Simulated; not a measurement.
CH$_{5}$N$_{2}$S, charge +1, singlet, geometry from GFN2-xTB; B3LYP/def2-SVP run with an electronic-structure code.

Starting point, a job that works:

The input:
Input:
```yaml
crystal:
  periodic: [false, false, false]
  atoms:
    - {symbol: N, position_ang: [1.13272355, -1.07190807, -0.25474547]}
    - {symbol: C, position_ang: [0.11655556, -0.23660274, -0.05111200]}
    - {symbol: N, position_ang: [-1.24763856, -0.93480136, -0.13643960]}
    - {symbol: S, position_ang: [0.10764279, 1.34012233, 0.26005663]}
    - {symbol: H, position_ang: [1.04219021, -2.05795163, -0.44565705]}
    - {symbol: H, position_ang: [2.06805560, -0.69319618, -0.21595456]}
    - {symbol: H, position_ang: [-1.95790376, -0.20395163, 0.03487192]}
    - {symbol: H, position_ang: [-1.35329073, -1.67200907, 0.57652211]}
    - {symbol: H, position_ang: [-1.41626422, -1.34826633, -1.06572110]}
basis:
  gaussian:
    orbitals: def2-SVP
hamiltonian:
  xc: b3lyp
total_charge: 1
```

It converges to -548.32712 Eh.

Edit:
Input:
```diff
   gaussian:
-    orbitals: def2-SVP
+  orbitals: def2-SVP
 hamiltonian:
```

Task: What happens when this is run?

Result: The block under gaussian lost its indent. The program stops before any SCF cycle: `Error: YAML parse error: error: line 14 column 11: 'gaussian:' is empty; name the basis at 'orbitals', or remove the key`.

Edit:
```diff
   xc: b3lyp
-total_charge: 1
+total_charge: 2
```

Task: What does the program do after this edit?

Result: The charge was typed as 2. The run ends without an error, but with the wrong result: -547.80179 Eh against -548.32712 Eh for the correct input (329.6 kcal/mol). Signs: <S^2> 0.75 in place of 0.00.

Edit:
Input:
```diff
   gaussian:
-    orbitals: def2-SVP
+    orbital: def2-SVP
 hamiltonian:
```

Task: What does the program do after this edit?

Result: A key is misspelt. The program stops before any SCF cycle: `Error: YAML parse error: error: line 15 column 5: unknown field 'orbital', expected one of orbitals, fitting, final_grid, nuclear_model, ghost_atoms, point_charges, symmetry_tolerance_ang, pivot_positions_ang, initial_orbitals, maximum_overlap, occupation`.
